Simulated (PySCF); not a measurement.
Ga(H)2(OH)(MeCN) (C₂H₆GaNO), SMILES CC#N.[OH][GaH2] (of its parts, which are bonded in the computed structure), neutral, multiplicity 1. Atoms are numbered in the order given.

```xyz
11

Ga    -1.2151     0.2271     0.1429
H     -1.5478    -0.8176     1.2785
H     -1.8360     0.2401    -1.3172
O     -0.6433     1.8275     0.8277
H     -0.6451     2.5124     0.1357
C      3.2403    -1.4454    -0.6144
C      1.8689    -0.9876    -0.4848
N      0.7698    -0.6146    -0.3737
H      3.9302    -0.6980    -0.1745
H      3.4983    -1.5869    -1.6825
H      3.3713    -2.4088    -0.0828
```
Charge 0, spin multiplicity 1.

Coordinates come from a PBE-D3(BJ)/def2-SVP optimisation. The structure was generated by enumeration; whether it is a known compound was not checked.

Level of theory: PBE/def2-TZVP run with PySCF.

ESP charges are fitted to the potential on shells at 1.4 to 2.0 van der Waals radii. Atomic charges (e):

```
atom  Löwdin  ESP fit  Mulliken  meta-Löwdin
----  ------  -------  --------  -----------
Ga1    -0.02     0.54      0.26         0.34
H2     -0.10    -0.18     -0.11        -0.08
H3     -0.10    -0.22     -0.12        -0.10
O4     -0.25    -0.68     -0.55        -0.72
H5      0.16     0.34      0.28         0.32
C6     -0.26    -0.66     -0.25        -0.36
C7     -0.12     0.48     -0.09         0.18
N8      0.20    -0.34      0.05        -0.10
H9      0.17     0.24      0.18         0.17
H10     0.16     0.23      0.17         0.17
H11     0.16     0.24      0.18         0.17
```
